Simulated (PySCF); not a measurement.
C6H4Cl, charge +1, singlet, geometry from GFN2-xTB (a state made from the parent by changing its charge), with bond 8-3 at 2.0 times its length; B3LYP/STO-3G (PySCF).

PySCF was given this input:
```python
from pyscf import gto, scf, dft

mol = gto.Mole()
mol.atom = '''
    Cl    1.93825069    1.04882747    0.02645322
    C     0.45458217    0.24089651    0.00614659
    C     0.46445102   -1.19249117   -0.00999275
    C    -0.76461497   -1.66688391   -0.02461017
    C    -2.01873151   -1.25018804   -0.02933668
    C    -1.96135740    0.16892572   -0.01285265
    C    -0.78457867    0.88006295    0.00404910
    H     2.31476880   -2.29437961   -0.00852903
    H    -2.94210276   -1.79994508   -0.04250556
    H    -2.92020087    0.67064053   -0.01439491
    H    -0.81607190    1.96074060    0.01603603
'''
mol.basis = 'sto-3g'
mol.charge = 1
mol.verbose = 4
mol.build()

mf = dft.RKS(mol)
mf.xc = 'b3lyp'
mf.conv_tol = 1e-4
mf.kernel()
mf.analyze()
```

Q: Write the output that PySCF gives for this input, abridged.

A: 
```
PySCF version 2.14.0

[INPUT] verbose = 4
[INPUT] num. atoms = 11
[INPUT] num. electrons = 56
[INPUT] charge = 1
[INPUT] spin (= nelec alpha-beta = 2S) = 0
[INPUT] symmetry False subgroup None
[INPUT] Mole.unit = angstrom
[INPUT] Symbol           X                Y                Z      unit          X                Y                Z       unit  Magmom
[INPUT]  1 Cl     1.938250690000   1.048827470000   0.026453220000 AA    3.662762964849   1.981996670220   0.049989340913 Bohr   0.0
[INPUT]  2 C      0.454582170000   0.240896510000   0.006146590000 AA    0.859035802410   0.455228428264   0.011615371700 Bohr   0.0
[INPUT]  3 C      0.464451020000  -1.192491170000  -0.009992750000 AA    0.877685226075  -2.253481717262  -0.018883560731 Bohr   0.0
[INPUT]  4 C     -0.764614970000  -1.666883910000  -0.024610170000 AA   -1.444912884043  -3.149954071344  -0.046506481179 Bohr   0.0
[INPUT]  5 C     -2.018731510000  -1.250188040000  -0.029336680000 AA   -3.814849672930  -2.362512999807  -0.055438290604 Bohr   0.0
[INPUT]  6 C     -1.961357400000   0.168925720000  -0.012852650000 AA   -3.706428318389   0.319223346195  -0.024287988475 Bohr   0.0
[INPUT]  7 C     -0.784578670000   0.880062950000   0.004049100000 AA   -1.482638809476   1.663077947877   0.007651690051 Bohr   0.0
[INPUT]  8 H      2.314768800000  -2.294379610000  -0.008529030000 AA    4.374279073688  -4.335749088686  -0.016117530808 Bohr   0.0
[INPUT]  9 H     -2.942102760000  -1.799945080000  -0.042505560000 AA   -5.559768446727  -3.401403240458  -0.080323867171 Bohr   0.0
[INPUT] 10 H     -2.920200870000   0.670640530000  -0.014394910000 AA   -5.518379873017   1.267326929733  -0.027202437488 Bohr   0.0
[INPUT] 11 H     -0.816071900000   1.960740600000   0.016036030000 AA   -1.542152388953   3.705262735315   0.030303704825 Bohr   0.0

nuclear repulsion = 304.940961508724
number of shells = 27
number of NR pGTOs = 129
number of NR cGTOs = 43
basis = sto-3g
ecp = {}

******** <class 'pyscf.dft.rks.RKS'> ********
method = RKS
initial guess = minao
damping factor = 0
level_shift factor = 0
DIIS = <class 'pyscf.scf.diis.CDIIS'>
diis_start_cycle = 1
diis_space = 8
diis_damp = 0
SCF conv_tol = 0.0001
SCF conv_tol_grad = None
SCF max_cycles = 50
direct_scf = True
direct_scf_tol = 1e-13
XC library pyscf.dft.libxc version 7.1.2
    S. Lehtola, C. Steigemann, M. J. T. Oliveira, and M. A. L. Marques,  SoftwareX 7, 1–5 (2018)
XC functionals = b3lyp
    P. J. Stephens, F. J. Devlin, C. F. Chabalowski, and M. J. Frisch,  J. Phys. Chem. 98, 11623 (1994)
radial grids:
    Treutler-Ahlrichs [JCP 102, 346 (1995); DOI:10.1063/1.469408] (M4) radial grids

becke partition: Becke, JCP 88, 2547 (1988); DOI:10.1063/1.454033
pruning grids: <function nwchem_prune>
grids dens level: 3
symmetrized grids: False
atomic radii adjust function: <function treutler_atomic_radii_adjust>
small_rho_cutoff = 0
Set gradient conv threshold to 0.01
Initial guess from minao.
tot grids = 142824
init E= -684.221131339071
  HOMO = -0.250784347596388  LUMO = -0.156434391082401  gap/eV = 2.56739
cycle= 1 E= -682.754726453382  delta_E= 1.47  |g|= 0.367  |ddm|= 4.98
  HOMO = -0.379801056939231  LUMO = -0.369619759346916  gap/eV = 0.27705
cycle= 2 E= -681.736675433589  delta_E= 1.02  |g|= 1.16  |ddm|= 3.45
  HOMO = -0.42817273033469  LUMO = -0.323233466401565  gap/eV = 2.85554
cycle= 3 E= -682.780201974764  delta_E= -1.04  |g|= 0.301  |ddm|= 3.31
  HOMO = -0.413972608235416  LUMO = -0.340949733759513  gap/eV = 1.98705
cycle= 4 E= -682.817306921379  delta_E= -0.0371  |g|= 0.0848  |ddm|= 0.42
  HOMO = -0.406118143588603  LUMO = -0.355015856195071  gap/eV = 1.39056
cycle= 5 E= -682.820678745973  delta_E= -0.00337  |g|= 0.077  |ddm|= 0.325
  HOMO = -0.410651233543682  LUMO = -0.347000196632567  gap/eV = 1.73203
cycle= 6 E= -682.822682399389  delta_E= -0.002  |g|= 0.0149  |ddm|= 0.125
  HOMO = -0.411239300164811  LUMO = -0.348621424876024  gap/eV = 1.70392
cycle= 7 E= -682.822770112341  delta_E= -8.77e-05  |g|= 0.0079  |ddm|= 0.0429
  HOMO = -0.412097212825787  LUMO = -0.347445080775406  gap/eV = 1.75927
Extra cycle  E= -682.822675414654  delta_E= 9.47e-05  |g|= 0.0148  |ddm|= 0.0438
converged SCF energy = -682.822675414654
**** SCF Summaries ****
Total Energy =                        -682.822675414654213
Nuclear Repulsion Energy =             304.940961508724342
One-electron Energy =                -1529.150097298816718
Two-electron Energy =                  541.386460375438219
Two-electron Coulomb Energy =          602.943174157397607
DFT Exchange-Correlation Energy =      -61.556713781959374
HOMO-LUMO gap [eV] =                     1.759274122238925
**** MO energy ****
MO #1   energy= -100.70752577135   occ= 2
MO #2   energy= -10.3554284683434  occ= 2
MO #3   energy= -10.3301243668706  occ= 2
MO #4   energy= -10.297733919958   occ= 2
MO #5   energy= -10.2928291950595  occ= 2
MO #6   energy= -10.2789116503895  occ= 2
MO #7   energy= -10.2613688741752  occ= 2
MO #8   energy= -9.49558805163607  occ= 2
MO #9   energy= -7.27671732187386  occ= 2
MO #10  energy= -7.25999061505836  occ= 2
MO #11  energy= -7.25922943137465  occ= 2
MO #12  energy= -1.10479004933339  occ= 2
MO #13  energy= -1.0336336270072   occ= 2
MO #14  energy= -0.958423263858785 occ= 2
MO #15  energy= -0.932225092802337 occ= 2
MO #16  energy= -0.802661763658461 occ= 2
MO #17  energy= -0.778202050889105 occ= 2
MO #18  energy= -0.710154313219337 occ= 2
MO #19  energy= -0.6692876052693   occ= 2
MO #20  energy= -0.63364986404559  occ= 2
MO #21  energy= -0.597970215123868 occ= 2
MO #22  energy= -0.583726817647402 occ= 2
MO #23  energy= -0.574370530559721 occ= 2
MO #24  energy= -0.511553013498773 occ= 2
MO #25  energy= -0.498824016254924 occ= 2
MO #26  energy= -0.454074589348161 occ= 2
MO #27  energy= -0.451232812909093 occ= 2
MO #28  energy= -0.412097212825787 occ= 2
MO #29  energy= -0.347445080775406 occ= 0
MO #30  energy= -0.250914959420735 occ= 0
MO #31  energy= -0.175118721702313 occ= 0
MO #32  energy= -0.144326561470712 occ= 0
MO #33  energy= -0.0235638504174037 occ= 0
MO #34  energy= 0.00743152718076123 occ= 0
MO #35  energy= 0.146872196207752  occ= 0
MO #36  energy= 0.176540356281729  occ= 0
 ** Mulliken pop on meta-lowdin orthogonal AOs  **
 ** Mulliken pop  **
 ** Mulliken atomic charges  **
charge of    0Cl =      0.08600
charge of    1C =      0.04983
charge of    2C =     -0.03029
charge of    3C =      0.24378
charge of    4C =     -0.02820
charge of    5C =      0.01536
charge of    6C =     -0.02572
charge of    7H =      0.31347
charge of    8H =      0.14121
charge of    9H =      0.11998
charge of   10H =      0.11458

WARN: System has nonzero charge 1; the dipole moment is origin-dependent.
Location of origin: [0. 0. 0.]

Dipole moment(X, Y, Z, Debye): -1.19138, -5.17786, -0.06754
```
